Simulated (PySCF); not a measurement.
CH6SSeSi. Atoms are numbered in the order given.

```xyz
10

Se    -0.0743    -0.1569     0.9351
S      1.3297     0.6508    -0.6282
C      1.7098    -0.8554    -1.5880
H      2.2112    -1.6069    -0.9630
H      2.3927    -0.5340    -2.3902
H      0.8009    -1.2803    -2.0366
Si    -1.9525     0.1937    -0.3551
H     -1.8182    -0.5332    -1.6484
H     -2.1485     1.6450    -0.6156
H     -3.1120    -0.3500     0.4110
```
Charge 0, spin multiplicity 1.

Geometry: B3LYP-D3(BJ)/def2-SVP. This is a generated structure with no PubChem entry under its InChIKey; it may be hypothetical. One conformer was computed; it need not be the lowest.

These are PBE/def2-TZVP run with PySCF values and carry that method's errors.

Atomic charges (e):

| atom | IAO | Löwdin | meta-Löwdin | Mulliken |
|---|---|---|---|---|
| Se1 | -0.12 | 0.07 | -0.10 | -0.08 |
| S2 | 0.00 | 0.27 | -0.03 | -0.11 |
| C3 | -0.51 | -0.55 | -0.41 | -0.33 |
| H4 | ? | 0.11 | 0.13 | 0.15 |
| H5 | ? | 0.12 | 0.14 | 0.14 |
| H6 | ? | 0.11 | 0.13 | 0.14 |
| Si7 | ? | -0.02 | 0.34 | 0.13 |
| H8 | ? | -0.04 | -0.08 | -0.02 |
| H9 | ? | -0.03 | -0.07 | 0.00 |
| H10 | ? | -0.03 | -0.07 | -0.02 |

Question: Some entries are withheld; supply them. (Estimate from the structure and the level; the computed values follow.)

Answer: 
- H4, IAO: 0.16
- H5, IAO: 0.17
- H6, IAO: 0.16
- Si7, IAO: 0.44
- H8, IAO: -0.10
- H9, IAO: -0.10
- H10, IAO: -0.10

Question: Give the Mayer and Wiberg (Löwdin basis) orders of the bonds. (The exact figures need the calculation; the answer reports its results.)

Answer: 
```csv
bond,Mayer,Wiberg
Se1–S2,1.12,1.49
S2–C3,1.04,1.52
C3–H4,0.96,0.94
C3–H5,0.94,0.93
C3–H6,0.95,0.94
Se1–Si7,1.11,1.56
Si7–H8,0.93,0.96
Si7–H9,0.93,0.97
Si7–H10,0.92,0.96
```
